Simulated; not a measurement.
Reaction: H5Si2O (SMILES O[SiH][SiH3], doublet) → H5Si2O (SMILES [SiH2]([SiH3])[O], doublet)
Each species at its own B3LYP-D3(BJ)/def2-TZVP minimum, one conformer.

Total energies in hartree. Radicals and triplets start from unrestricted determinants; spin-orbit coupling is neglected. Correlated methods leave the cores frozen. No relativity.

| species | HF/cc-pV(T+d)Z | CCSD(T)/cc-pV(T+d)Z | HF/cc-pV(Q+d)Z | CCSD(T)/cc-pV(Q+d)Z | CCSD(T)/cc-pV(D+d)Z | CCSDT(Q)/cc-pV(D+d)Z |
|---|---|---|---|---|---|---|
| 1: H5Si2O (SMILES [SiH3][SiH]O, doublet) | -655.70074 | -656.23319 | -655.71480 | -656.28123 | -656.07248 | -656.07469 |
| 2: H5Si2O (SMILES [SiH3][SiH2][O], doublet) | -655.66747 | -656.19361 | -655.68097 | -656.24115 | -656.03594 | -656.03892 |

Question: Work out the isomerisation energy (electronic) in kcal/mol: take Hartree-Fock from cc-pV(Q+d)Z, extrapolate the CCSD(T) correlation energy as X^-3 (X = 3, 4), and add CCSDT(Q) - CCSD(T) in cc-pV(D+d)Z. 1 hartree = 627.51 kcal/mol.

Answer: 
Species 1: correlation (64·(-0.56643) - 27·(-0.53245))/37 = -0.59123; step -0.00221; E1 = -655.71480 + (-0.59123) + (-0.00221) = -656.30824
Species 2: correlation (64·(-0.56018) - 27·(-0.52614))/37 = -0.58502; step -0.00298; E2 = -655.68097 + (-0.58502) + (-0.00298) = -656.26897
-1·E1 +1·E2 = 0.03927 hartree = 24.6 kcal/mol.
